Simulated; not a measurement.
A set of 12 reactions (redistribution), with CCSD(T)/CBS values in kJ/mol:

```tsv
reaction	ΔE
`C=C[Si](N)(Cl)O[SiH3]` + `[SiH3]OBO[SiH3]` → `C=C[SiH](N)Cl` + `[SiH3]OB(O[SiH3])O[SiH3]`	-1.0
`C[SiH2][AlH][F]` + `C[SiH](Cl)Br` → `[F][AlH][Br]` + `C[SiH2][SiH](C)Cl`	-64.8
`S[SiH2][TeH]` + `C[CH](C)[AlH][OH]` → `O[SiH2][TeH]` + `C[CH](C)[AlH][SH]`	-14.7
`BC([SiH3])Br` + `BN(C)[SiH2]Cl` → `BN([SiH3])[SiH2]Cl` + `BC(C)Br`	-92.2
`F[SiH](F)[GeH3]` + `N/C(Cl)=[CH]/[AlH2]` → `N/C(Cl)=[CH]/[GeH3]` + `F[SiH](F)[AlH2]`	54.0
`[CH3][GeH2][AlH][C]#N` + `[BH2][GaH][OH]` → `[BH2][GaH][GeH2][CH3]` + `N#[C][AlH][OH]`	-87.2
`C[SiH2][AlH][F]` + `FC1=C[SiH2]1` → `C[SiH2]C1=C[SiH2]1` + `[F][AlH][F]`	-301.4
`N[AsH][SiH3]` + `BC[SiH3]` → `[SiH3]C[AsH][SiH3]` + `BN`	-143.8
`N[Si](N)([SiH3])Cl` + `C[O][Mg][SH]` → `CO[Si](N)([SiH3])Cl` + `[NH2][Mg][SH]`	15.9
`CO[Si]OC` + `N[Si](F)(Cl)Cl` → `CO[Si]N` + `CO[Si](F)(Cl)Cl`	-14.6
`F[SiH](F)[S][GeH3]` + `NC[SeH]` → `F[SiH](F)[SeH]` + `NC[S][GeH3]`	3.5
`[CH3][GeH2][TeH]` + `CCB(O)O` → `[CH3][GeH2][B](O)O` + `CC[TeH]`	123.9
```

Computed with an electronic-structure code on PBE0-D4/def2-TZVP structures; ΔE is electronic, products minus reactants. CCSD(T)/CBS is the MP2 limit (def2-TZVPP, def2-QZVPP) plus CCSD(T) − MP2 in def2-TZVPP, frozen cores. This one scheme is used for every species. Double bonds are as drawn, so ΔE can hold a change between cis and trans. DFT in def2-TZVPP. B3LYP here is the variant with VWN-RPA as its local correlation; programs differ in this. Elements past krypton have def2 core potentials. For As, Br, Ga, Ge, Mg, Se, Te outer-core shells are correlated without core-valence functions, which leaves a few kJ/mol of doubt a bond. Scalar relativity is left out up to krypton. One conformer a species, not always the lowest. Close contacts that the SMILES don't draw, and that count in the energies: Br···B 2.28 Å in `BC(C)Br`.

Problem. Give the mean, mean absolute and largest difference (level minus CCSD(T)/CBS, kJ/mol) for: PBE-D4, r2SCAN-D4, B3LYP-D4, ωB97X-V, r2SCAN, PBE0, B3LYP, HF/def2-TZVPP, MP2/def2-TZVPP, CCSD/def2-TZVPP, CCSD(T)/def2-TZVPP, HF/CBS(def2), MP2/CBS(def2), CCSD/CBS(def2). (Estimate.)

Solution. Computed: 
```json
{"level": "PBE-D4", "mean": "5.3", "mean absolute": "7.0", "largest": "43.9"}
{"level": "r2SCAN-D4", "mean": "2.8", "mean absolute": "4.2", "largest": "19.0"}
{"level": "B3LYP-D4", "mean": "3.0", "mean absolute": "4.1", "largest": "15.6"}
{"level": "ωB97X-V", "mean": "3.8", "mean absolute": "4.5", "largest": "22.1"}
{"level": "r2SCAN", "mean": "3.2", "mean absolute": "4.4", "largest": "20.4"}
{"level": "PBE0", "mean": "5.0", "mean absolute": "6.2", "largest": "36.7"}
{"level": "B3LYP", "mean": "4.4", "mean absolute": "5.2", "largest": "22.6"}
{"level": "HF/def2-TZVPP", "mean": "2.7", "mean absolute": "5.6", "largest": "22.9"}
{"level": "MP2/def2-TZVPP", "mean": "-1.8", "mean absolute": "3.5", "largest": "-15.0"}
{"level": "CCSD/def2-TZVPP", "mean": "0.2", "mean absolute": "2.3", "largest": "5.1"}
{"level": "CCSD(T)/def2-TZVPP", "mean": "-0.2", "mean absolute": "2.0", "largest": "6.3"}
{"level": "HF/CBS(def2)", "mean": "2.9", "mean absolute": "5.4", "largest": "22.6"}
{"level": "MP2/CBS(def2)", "mean": "-1.6", "mean absolute": "4.2", "largest": "-21.3"}
{"level": "CCSD/CBS(def2)", "mean": "0.4", "mean absolute": "1.1", "largest": "3.6"}
```

The largest T1 diagnostic in the set is 0.015, for `[BH2][GaH][OH]` (customary mark 0.02).

CCSD(T)/CBS is a level of theory with its own doubt, and the functionals carry their triple-zeta basis error, so these figures describe this set and don't rank the functionals.

Wall-clock times of runs on species here (4 to 16 atoms): PBE-D4/def2-TZVPP single point (47 runs), 0.55 to 6.6 s each on 2 to 4 threads, plus one NVIDIA H100 GPU for 4 of the runs; B3LYP-D4/def2-TZVPP single point (47 runs), 0.8 to 12 s each on 2 to 4 threads, plus one NVIDIA H100 GPU for 4 of the runs; wB97X-V/def2-TZVPP single point (47 runs), 1.5 to 17 s each on 2 to 4 threads, plus one NVIDIA H100 GPU for 4 of the runs; CCSD(T)/def2-QZVPP single point (2 runs), 11 to 18 s each on 2 threads, plus one NVIDIA H100 GPU for one of the runs; PBE0-D4/def2-TZVP relaxation (47 runs), 3.3 s to 4.6 min each on 2 to 4 threads, plus one NVIDIA H100 GPU for 5 of the runs; PBE0-D4/def2-TZVP vibrational analysis (37 runs), 9 s to 4.6 min each on 2 to 4 threads, plus one NVIDIA H100 GPU for 2 of the runs. They ran on various AMD EPYC, Arm Neoverse and Intel Xeon processors (where recorded). Some hosts and some GPUs were shared, and the program was a development build.
